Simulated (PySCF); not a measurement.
**Two-component Hartree-Fock for Th⁷¹⁺ (thorium, charge +71)**

Start: [Ar] 3d1; 3d3/2 filled at m_j = +3/2. Calculated with PySCF 2.14 in an uncontracted even-tempered set (15 s from 26 bohr⁻², ratio 2.8; 13 p from 34 bohr⁻², ratio 2.8; 8 d from 34 bohr⁻², ratio 2.8; 3 f from 100 bohr⁻², ratio 3): generalised Hartree-Fock with the X2C-1e Hamiltonian and a Gaussian nucleus; one run each with spin-orbit coupling (SO) switched off, then screened by Boettger's factors.

```tsv
spinor shell	electrons	ε, spin-free (eV)	ε, screened SO (eV)	weight of nominal j (screened SO)	rms radius, screened SO (bohr)
1s1/2	2	-116242.4	-116174.3	1.000	0.0158
2s1/2	2	-26365.7	-26343.4	1.000	0.0634
2p1/2	2	-23059.8	-25621.8	1.000	0.0532
2p3/2	4	-23059.8	-22128.1	1.000	0.0621
3s1/2	2	-10266.7	-10259.8	1.000	0.156
3p1/2	2	-9299.9	-9974.6	1.000	0.147
3p3/2	4	-9299.9	-9047.4	1.000	0.163
3d3/2	1	-8614.3	-8729.7	1.000	0.138
```

```json
{"quantity": "E (hartree)", "spin-free": "-20521.76891", "screened SO": "-20595.34265"}
{"quantity": "M_J", "spin-free": "3/2", "screened SO": "3/2"}
{"quantity": "⟨J²⟩", "spin-free": "3.985", "screened SO": "3.750"}
{"quantity": "⟨L²⟩", "spin-free": "6.000", "screened SO": "6.142"}
{"quantity": "⟨S²⟩", "spin-free": "0.750", "screened SO": "0.892"}
```

Each row is a mean over spinors that exchange with the open shell spreads, by up to 33.731 eV (3p1/2).

Breit and QED terms are absent; they matter most for the inner s and p1/2 levels.

Densities and radii are taken from the X2C orbitals without a picture-change correction, which distorts them close to the nucleus.

Without spin-orbit coupling the j labels of p, d and f shells carry no meaning; the spin-free column gives the mean over the occupied spinors of each nl shell, and its ⟨J²⟩ belongs to a mixture of degenerate components.
